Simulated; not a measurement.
Geometry optimisation, DFT PBE-D3(BJ), scalar-relativistic, plane waves, PAW.

Input file:

```yaml
crystal:
  lattice:
    - [7.67918, 0.0, 0.0]
    - [0.0, 7.67918, 0.0]
    - [0.0, 0.0, 19.254362]
  atoms:
    - { symbol: H, position: [0.40939201, 0.0, 0.05193628] }
    - { symbol: H, position: [0.09060797, 0.0, 0.05193628] }
    - { symbol: H, position: [0.90939198, 0.0, 0.05193628] }
    - { symbol: H, position: [0.59060795, 0.0, 0.05193628] }
    - { symbol: H, position: [0.40939201, 0.49999998, 0.05193628] }
    - { symbol: H, position: [0.09060797, 0.49999998, 0.05193628] }
    - { symbol: H, position: [0.90939198, 0.49999998, 0.05193628] }
    - { symbol: H, position: [0.59060795, 0.49999998, 0.05193628] }
    - { symbol: Si, position: [0.24999999, 0.0, 0.09688714] }
    - { symbol: Si, position: [0.74999997, 0.0, 0.09688714] }
    - { symbol: Si, position: [0.24999999, 0.49999998, 0.09688714] }
    - { symbol: Si, position: [0.74999997, 0.49999998, 0.09688714] }
    - { symbol: Si, position: [0.24999999, 0.24999999, 0.16739064] }
    - { symbol: Si, position: [0.74999997, 0.24999999, 0.16739064] }
    - { symbol: Si, position: [0.24999999, 0.74999997, 0.16739064] }
    - { symbol: Si, position: [0.74999997, 0.74999997, 0.16739064] }
    - { symbol: Si, position: [0.0, 0.24999999, 0.23789415] }
    - { symbol: Si, position: [0.49999998, 0.24999999, 0.23789415] }
    - { symbol: Si, position: [0.0, 0.74999997, 0.23789415] }
    - { symbol: Si, position: [0.49999998, 0.74999997, 0.23789415] }
    - { symbol: Si, position: [0.0, 0.0, 0.30839765] }
    - { symbol: Si, position: [0.49999998, 0.0, 0.30839765] }
    - { symbol: Si, position: [0.0, 0.49999998, 0.30839765] }
    - { symbol: Si, position: [0.49999998, 0.49999998, 0.30839765] }
    - { symbol: Si, position: [0.24999999, 0.09690689, 0.3768237] }
    - { symbol: Si, position: [0.74999997, 0.09690689, 0.3768237] }
    - { symbol: Si, position: [0.24999999, 0.40309309, 0.35812664] }
    - { symbol: Si, position: [0.74999997, 0.40309309, 0.35812664] }
    - { symbol: H, position: [0.24999999, 0.46898023, 0.42870087] }
    - { symbol: H, position: [0.74999997, 0.46898023, 0.42870087] }
    - { symbol: Cu, position: [1.41965622, 0.8861066, 0.44843666], spin: 1.0 }
magnetization:
  spin_polarized: true
basis:
  ecutwfc: 420.0
kpoints:
  mp_grid: { grid: [2, 2, 1] }
hamiltonian:
  xc: pbe
  dispersion: d3bj
  pseudopotentials: { kind: paw, paw: { folder: soft_1 } }
scf:
  occupations: { method: gaussian, width: 0.02 }
  lower_state_search: "off"
relax:
  f_tol: 0.03
  max_steps: 60
  adjacent_minimum: "off"
  constraints: [{ sites: [0, 1, 2, 3, 4, 5, 6, 7, 8, 9, 10, 11] }]
```

Run as:

```bash
$ dft run input.yaml --threads 4 --pin off --max-ram 10240MiB --backend cpu --events-out ev --progress --plain --runs-dir out
```

Question: Where does it end, and by what steps?

Answer: The forces met the threshold. Limits of this set-up: coarse k mesh, thin slab, slab without dipole correction, a typed lattice constant that wasn't relaxed here. After 11 steps the energy has fallen by 1.834 eV; Cu31 moved furthest, 1.27 Å. Joined: Si26–Cu31 (3.31 → 2.29 Å).

```csv
step,energy less start (eV),largest force component (eV/Å),accepted
0,0.0000,1.814,yes
1,-1.1464,0.804,yes
2,-1.4182,0.326,yes
3,-1.5357,0.355,yes
4,-1.6366,0.376,yes
5,-1.7401,0.388,yes
6,-1.7874,0.536,yes
7,-1.8186,0.142,yes
8,-1.8270,0.096,yes
9,-1.8297,0.126,yes
10,-1.8333,0.041,yes
11,-1.8340,0.020,yes
```

```xyz
31
Lattice="7.6792 0.0000 0.0000 0.0000 7.6792 0.0000 0.0000 0.0000 19.2544" Properties=species:S:1:pos:R:3
H 3.144 0.000 1.000
H 0.696 0.000 1.000
H 6.983 0.000 1.000
H 4.535 0.000 1.000
H 3.144 3.840 1.000
H 0.696 3.840 1.000
H 6.983 3.840 1.000
H 4.535 3.840 1.000
Si 1.920 0.000 1.865
Si 5.759 0.000 1.865
Si 1.920 3.840 1.865
Si 5.759 3.840 1.865
Si 1.908 1.920 3.161
Si 5.782 1.919 3.161
Si 1.908 5.757 3.258
Si 5.767 5.759 3.262
Si 0.006 1.905 4.490
Si 3.848 1.979 4.441
Si 0.000 5.755 4.673
Si 3.835 5.746 4.633
Si 0.005 0.067 5.965
Si 3.798 0.097 5.806
Si 0.004 3.747 5.925
Si 3.832 3.769 5.938
Si 1.914 0.710 7.172
Si 5.731 0.729 7.064
Si 1.915 3.119 7.128
Si 5.759 3.131 7.116
H 1.920 3.683 8.520
H 5.759 3.649 8.524
Cu 11.526 7.841 8.241
```

Whether the end is a true minimum wasn't checked by a vibrational analysis.

Time of the run: 4.1 min on 4 threads of Arm Neoverse V1, on a shared host, peak memory 2.4 GiB.
